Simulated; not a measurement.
Results of a calculation; reference values are marked as such.
Ionisation ladder of cerium, from Ce XX to Ce XXVIII. Each ion is in the ground configuration listed by NIST, and IE = E(next ion) - E(this ion). Level of theory: Dirac Kohn-Sham, PBE, spin-unpolarised, spherical densities, finite nucleus; open shells are shared between the two j in proportion to 2j + 1; Fermi nuclear charge, rms radius 4.8771 fm (a radial shooting solver on a logarithmic mesh with Libxc functionals).

species        configuration  E (hartree)  IE, Delta-SCF (eV)  -e(HOMO) (eV)   HOMO  <r> HOMO (bohr)  IE, NIST (eV)    kind  error (eV)
Ce XX               [Kr] 4d3   -8720.8758              541.61         522.44  4d5/2            0.650            543  theory        -1.4
Ce XXI              [Kr] 4d2   -8700.9718              576.77         557.23  4d5/2            0.642            579  theory        -2.2
Ce XXII             [Kr] 4d1   -8679.7761              612.52         592.62  4d5/2            0.634            613  theory        -0.5
Ce XXIII                [Kr]   -8657.2665              758.87         732.15  4p3/2            0.613            749  theory        +9.9
Ce XXIV    [Ar] 3d10 4s2 4p5   -8629.3785              796.44         769.35  4p3/2            0.608            785  theory       +11.4
Ce XXV     [Ar] 3d10 4s2 4p4   -8600.1098              834.36         806.91  4p3/2            0.602            824  theory       +10.4
Ce XXVI    [Ar] 3d10 4s2 4p3   -8569.4477              872.58         844.80  4p3/2            0.597            862  theory       +10.6
Ce XXVII   [Ar] 3d10 4s2 4p2   -8537.3808              911.06         882.96  4p3/2            0.592            924  theory       -12.9
Ce XXVIII  [Ar] 3d10 4s2 4p1   -8503.9001              949.75         921.35  4p3/2            0.587            965  theory       -15.3

Reference values: NIST Atomic Spectra Database (exp. = measured, semi-emp. = semi-empirical, theory = theoretical value adopted there). The ionisation energy per charge of the ion left behind rises most, in proportion, at Ce XXIII ([Kr]), from 27.842 to 32.994 eV. Spin polarisation and multiplet splitting are left out, so open shells lie too high by an amount that depends on their filling. Sharing an open shell by 2j + 1 raises it above the true ground level by a part of the spin-orbit splitting, which enters the differences from NIST.

Beside tabulated values, note that spin-unpolarised runs miss the spin-polarisation part of the exchange energy of open shells.

Cost: 10 timed runs behind this took 0.09 to 3.4 s of wall time each (median 0.095 s), on one thread (processor not recorded).
